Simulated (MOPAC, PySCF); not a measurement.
CH4O3S, SMILES `S(C)(=O)(=O)O` (O–S–O–H torsion 138°), neutral singlet in the gas phase. 

Z-matrix (Å, degrees):
```
S
O 1 1.4213
O 1 1.4302 2 121.53
O 1 1.5964 2 107.12 3 123.38
H 4 0.9663 1 107.72 2 -137.51
C 1 1.7602 2 108.48 4 108.56
H 6 1.0885 1 109.30 2 -175.57
H 6 1.0885 7 111.36 1 -119.96
H 6 1.0897 7 110.48 8 -123.03
```
Charge 0, spin multiplicity 1.

All levels are single points at this geometry (PBE0-D3(BJ)/def2-TZVP); Pople sets use spherical d functions. Orbital energies aren't observables, and empty levels follow the basis.

AM1 in MOPAC gives gap (eV) = 11.38.

Problem. Estimate the gap (eV) from each of these levels: B3LYP-D3(BJ)/def2-TZVP in PySCF; M06-2X/def2-TZVP in PySCF; B3LYP/6-31G* in PySCF; PM6 in MOPAC; PM7 in MOPAC.

Solution. 
```json
[
 {"level": "B3LYP-D3(BJ)/def2-TZVP in PySCF", "gap (eV)": "9.01"},
 {"level": "M06-2X/def2-TZVP in PySCF", "gap (eV)": "11.94"},
 {"level": "B3LYP/6-31G* in PySCF", "gap (eV)": "9.66"},
 {"level": "PM6 in MOPAC", "gap (eV)": "12.00"},
 {"level": "PM7 in MOPAC", "gap (eV)": "12.39"}
]
```
